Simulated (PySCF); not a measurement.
C4H10BN. Atoms are numbered in the order given.

```xyz
16

C      0.2978    -2.4893     0.0000
N     -0.6009    -1.3636     0.0000
B     -0.2423    -0.0202     0.0000
C     -1.0686     1.3410     0.0000
C      0.3128     2.0585     0.0000
C      1.1532     0.7482     0.0000
H      0.1654    -3.1277    -0.8907
H      1.3346    -2.1258     0.0000
H      0.1654    -3.1277     0.8907
H     -1.5857    -1.6057     0.0000
H     -1.6911     1.5406     0.8877
H     -1.6911     1.5406    -0.8877
H      0.4818     2.6900    -0.8862
H      0.4818     2.6900     0.8862
H      1.7927     0.6107    -0.8876
H      1.7927     0.6107     0.8876
```

Coordinates come from a PBE0-D3(BJ)/def2-SVP optimisation. The geometry has at least one imaginary mode, so it is a saddle point at that level. This is a generated structure with no PubChem entry under its InChIKey; it may be hypothetical. Other conformers were not sampled.

These are PySCF with PBE0/def2-TZVP values and carry that method's errors.

Atomic charges (e):

```json
[
 {"atom": "C1", "meta-Löwdin": "-0.23", "IAO": "-0.30", "Mulliken": "?"},
 {"atom": "N2", "meta-Löwdin": "-0.29", "IAO": "-0.38", "Mulliken": "-0.26"},
 {"atom": "B3", "meta-Löwdin": "0.17", "IAO": "0.26", "Mulliken": "0.15"},
 {"atom": "C4", "meta-Löwdin": "-0.36", "IAO": "-0.44", "Mulliken": "-0.34"},
 {"atom": "C5", "meta-Löwdin": "-0.18", "IAO": "-0.24", "Mulliken": "?"},
 {"atom": "C6", "meta-Löwdin": "-0.36", "IAO": "-0.44", "Mulliken": "-0.37"},
 {"atom": "H7", "meta-Löwdin": "0.11", "IAO": "0.14", "Mulliken": "0.13"},
 {"atom": "H8", "meta-Löwdin": "0.13", "IAO": "0.16", "Mulliken": "0.14"},
 {"atom": "H9", "meta-Löwdin": "0.11", "IAO": "0.14", "Mulliken": "0.13"},
 {"atom": "H10", "meta-Löwdin": "0.23", "IAO": "0.27", "Mulliken": "0.22"},
 {"atom": "H11", "meta-Löwdin": "0.12", "IAO": "0.14", "Mulliken": "?"},
 {"atom": "H12", "meta-Löwdin": "0.12", "IAO": "0.14", "Mulliken": "?"},
 {"atom": "H13", "meta-Löwdin": "0.10", "IAO": "0.13", "Mulliken": "?"},
 {"atom": "H14", "meta-Löwdin": "0.10", "IAO": "0.13", "Mulliken": "?"},
 {"atom": "H15", "meta-Löwdin": "0.11", "IAO": "0.14", "Mulliken": "?"},
 {"atom": "H16", "meta-Löwdin": "0.11", "IAO": "0.14", "Mulliken": "?"}
]
```

Q: Complete the blanks. (The exact figures need the calculation; the answer reports its results.)

A: 
- C1, Mulliken: -0.27
- C5, Mulliken: -0.17
- H11, Mulliken: 0.11
- H12, Mulliken: 0.11
- H13, Mulliken: 0.10
- H14, Mulliken: 0.10
- H15, Mulliken: 0.11
- H16, Mulliken: 0.11

Computed Mayer and Wiberg (Löwdin basis) orders of the bonds:
```json
[
 {"bond": "C1–N2", "Mayer": "0.93", "Wiberg": "1.33"},
 {"bond": "N2–B3", "Mayer": "1.44", "Wiberg": "1.74"},
 {"bond": "B3–C4", "Mayer": "1.02", "Wiberg": "1.16"},
 {"bond": "C4–C5", "Mayer": "1.02", "Wiberg": "1.14"},
 {"bond": "B3–C6", "Mayer": "1.02", "Wiberg": "1.16"},
 {"bond": "C5–C6", "Mayer": "1.02", "Wiberg": "1.14"},
 {"bond": "C1–H7", "Mayer": "0.97", "Wiberg": "0.92"},
 {"bond": "C1–H8", "Mayer": "0.98", "Wiberg": "0.90"},
 {"bond": "C1–H9", "Mayer": "0.97", "Wiberg": "0.92"},
 {"bond": "N2–H10", "Mayer": "0.91", "Wiberg": "0.83"},
 {"bond": "C4–H11", "Mayer": "0.93", "Wiberg": "0.84"},
 {"bond": "C4–H12", "Mayer": "0.93", "Wiberg": "0.84"},
 {"bond": "C5–H13", "Mayer": "0.96", "Wiberg": "0.87"},
 {"bond": "C5–H14", "Mayer": "0.96", "Wiberg": "0.87"},
 {"bond": "C6–H15", "Mayer": "0.93", "Wiberg": "0.84"},
 {"bond": "C6–H16", "Mayer": "0.93", "Wiberg": "0.84"}
]
```
